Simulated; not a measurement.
Results of a calculation; reference values are marked as such.
Species: Db. Configuration: [Rn] 5f14 6d1 7s2 7p2 (not the ground configuration).

Code: a radial shooting solver on a logarithmic mesh with Libxc functionals. Model: scalar-relativistic Kohn-Sham, r2SCAN, spin-polarised, spherical densities, finite nucleus; open shells are filled with parallel spins first (spin-orbit coupling, left out, can overturn this in heavy ions); meta-GGA in the generalised Kohn-Sham scheme; Fermi nuclear charge, rms radius 5.96 fm (estimated from 0.836 A^(1/3) + 0.57 fm).

Energy parts (eV):
part                       energy
total                 -1073568.81
kinetic                1351367.85
electron-nucleus      -2798432.30
Hartree                 389903.51
exchange-correlation    -16407.88

Orbitals (lengths in bohr, moments of r in powers of bohr; <r^-3> diverges for s and p1/2):
orbital  occ.  eigenvalue (eV)   <1/r>  <r^-3>      <r^2>      <r>
1s up       1        -161801.5   159.7       -  0.0001756  0.01105
1s down     1        -161801.5   159.7       -  0.0001756  0.01105
2s up       1        -31980.06   37.75       -   0.002574  0.04633
2s down     1        -31980.03   37.75       -   0.002574  0.04633
2p up       3        -25062.20   28.73   85420   0.002515  0.04520
2p down     3        -25062.17   28.73   85420   0.002515  0.04520
3s up       1        -8428.529   13.68       -    0.01659   0.1202
3s down     1        -8428.526   13.68       -    0.01659   0.1202
3p up       3        -6557.898   11.21   21900    0.01900   0.1278
3p down     3        -6557.893   11.21   21900    0.01900   0.1278
3d up       5        -5257.740   10.19    2101    0.01608   0.1173
3d down     5        -5257.721   10.19    2101    0.01608   0.1173
4s up       1        -2325.238   5.989       -    0.07460   0.2571
4s down     1        -2325.212   5.989       -    0.07460   0.2571
4p up       3        -1716.633   5.047    6172    0.09102   0.2832
4p down     3        -1716.613   5.047    6171    0.09102   0.2832
4d up       5        -1218.713   4.535   553.7    0.09830   0.2925
4d down     5        -1218.686   4.535   553.7    0.09830   0.2925
4f up       7        -732.5753   4.185   128.7    0.09110   0.2806
4f down     7        -732.5486   4.185   128.7    0.09110   0.2806
5s up       1        -563.1951   2.786       -     0.2990   0.5173
5s down     1        -563.1089   2.786       -     0.2991   0.5173
5p up       3        -366.4249   2.337    1638     0.3911   0.5905
5p down     3        -366.3632   2.337    1638     0.3912   0.5905
5d up       5        -191.2058   1.979   126.5     0.5173   0.6753
5d down     5        -191.1533   1.979   126.5     0.5171   0.6752
6s up       1         -92.0064   1.207       -      1.381    1.112
6s down     1         -91.6856   1.209       -      1.375    1.110
6p up       3         -44.2226  0.9274   270.3      2.203    1.400
6p down     3         -43.6130  0.9315   273.4      2.184    1.394
5f up       7         -30.4872   1.468   18.09     0.9561   0.8955
5f down     7         -30.3115   1.472   18.18     0.9479   0.8924
7s up       1         -10.2406  0.4246       -      9.923    2.967
7s down     1          -8.7572  0.4358       -      9.394    2.891
6d up       1          -7.5521  0.5699   9.336      6.067    2.266
6d down     0          -6.3837  0.5856   9.950      5.633    2.194
7p up       2          -3.5191  0.2955   22.82      19.89    4.191
7p down     0          -1.3933  0.3159   27.54      17.52    3.937

The highest occupied level is 7p up at -3.519 eV. The configuration is held as typed, so some empty levels lie below it. The electron density at the nucleus is 2.136e+07 e/bohr^3 (large components only).

Run time: the calculation behind this took 0.43 s (wall time) on one thread (processor not recorded).
